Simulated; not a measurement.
Ga IV, configuration [Ar] 3d10 (the NIST ground configuration).

Method: Dirac Kohn-Sham, PBE, spin-unpolarised, spherical densities, finite nucleus; Fermi nuclear charge, rms radius 3.9973 fm; computed with a radial shooting solver on a logarithmic mesh with Libxc functionals.

Energy parts (eV):
part                       energy
total                  -52841.065
kinetic                 53890.904
electron-nucleus      -126560.696
Hartree                 21863.901
exchange-correlation    -2035.173

Orbitals (lengths in bohr, moments of r in powers of bohr; <r^-3> diverges for s and p1/2):
| orbital | occ. | eigenvalue (eV) | <r^4> | <r^2> | <r^-3> |
|---|---|---|---|---|---|
| 1s1/2 | 2 | -10261.09 | 0.00002599 | 0.003178 | - |
| 2s1/2 | 2 | -1295.254 | 0.005431 | 0.05591 | - |
| 2p1/2 | 2 | -1150.482 | 0.003842 | 0.04355 | - |
| 2p3/2 | 4 | -1122.819 | 0.004086 | 0.04506 | 860.8 |
| 3s1/2 | 2 | -181.7153 | 0.3900 | 0.4906 | - |
| 3p1/2 | 2 | -134.9026 | 0.4937 | 0.5316 | - |
| 3p3/2 | 4 | -131.2801 | 0.5257 | 0.5485 | 113.6 |
| 3d3/2 | 4 | -52.7615 | 1.499 | 0.7882 | 12.14 |
| 3d5/2 | 6 | -52.2906 | 1.540 | 0.7989 | 11.81 |
| 4s1/2 | 0 | -36.5709 | 28.45 | 4.331 | - |
| 4p1/2 | 0 | -27.4100 | 51.95 | 5.806 | - |
| 4p3/2 | 0 | -27.0971 | 54.07 | 5.929 | 9.922 |

The highest occupied level is 3d5/2 at -52.291 eV. The electron density at the nucleus is 2.823e+04 e/bohr^3.

Cost: the run behind this took 0.1 s (wall time) on one thread (processor not recorded).
